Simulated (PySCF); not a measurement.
pyrazole (C₃H₄N₂), SMILES c1cn[nH]c1. Atoms are numbered in the order given.

```xyz
9

C     -0.9885     0.6849     0.0000
C      0.3663     1.1042     0.0000
N      1.2022     0.0691     0.0000
N      0.4045    -1.0077     0.0000
C     -0.9197    -0.6981     0.0000
H     -1.8845     1.3004     0.0000
H      0.7605     2.1201     0.0000
H      0.8200    -1.9312     0.0000
H     -1.6913    -1.4649     0.0000
```
Charge 0, spin multiplicity 1.

Geometry optimised at B3LYP-D3(BJ)/def2-SVP.

Method: PBE0/def2-TZVP (PySCF).

ESP charges are fitted to the potential on shells at 1.4 to 2.0 van der Waals radii. Atomic charges (e):

```csv
atom,ESP fit,IAO,Mulliken,meta-Löwdin
C1,-0.34,-0.25,-0.15,-0.22
C2,0.15,-0.07,-0.12,-0.06
N3,-0.46,-0.25,-0.21,-0.24
N4,0.05,-0.12,-0.06,-0.07
C5,-0.16,-0.11,-0.12,-0.09
H6,0.19,0.17,0.14,0.13
H7,0.12,0.16,0.12,0.13
H8,0.28,0.30,0.25,0.27
H9,0.17,0.17,0.14,0.14
```

Computed Mayer and Wiberg (Löwdin basis) orders of the bonds:
```
bond   Mayer  Wiberg
-----  -----  ------
C1–C2   1.36    1.52
C2–N3   1.66    1.90
N3–N4   1.15    1.56
C1–C5   1.55    1.70
N4–C5   1.27    1.57
C1–H6   0.95    0.85
C2–H7   0.97    0.87
N4–H8   0.91    0.88
C5–H9   0.95    0.87
```
